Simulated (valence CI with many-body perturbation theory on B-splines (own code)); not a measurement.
**Which ion has this spectrum?**

A relativistic CI+MBPT calculation for an atom or ion with 81 electrons gives these levels (cm⁻¹):

| J | Parity | E | g |
| --- | --- | --- | --- |
| 9/2 | odd | 0.0 | 0.82 |
| 3/2 | odd | 29796 | 0.81 |
| 5/2 | odd | 50104 | 0.81 |
| 11/2 | odd | 89697 | 0.98 |
| 9/2 | odd | 105879 | 1.00 |
| 5/2 | odd | 116460 | 1.00 |
| 3/2 | odd | 117183 | 1.26 |
| 13/2 | odd | 117968 | 1.00 |
| 7/2 | odd | 119142 | 0.99 |
| 7/2 | odd | 132220 | 1.07 |
| 15/2 | odd | 132981 | 1.02 |
| 5/2 | odd | 140411 | 1.09 |
| 1/2 | odd | 141134 | 0.23 |
| 3/2 | odd | 141267 | 1.05 |

The energies are calculated, and their last digits are not significant.

(1) Which is it?
A. Og37+
B. Ts36+
C. Fl33+
D. Mc34+

## Answers

(1) B. Ts36+, ground level (5f5/2^3) J=9/2.

The calculation behind this took 1.7 min on one thread of Intel Xeon at 2.3 GHz. The host was shared with other jobs.
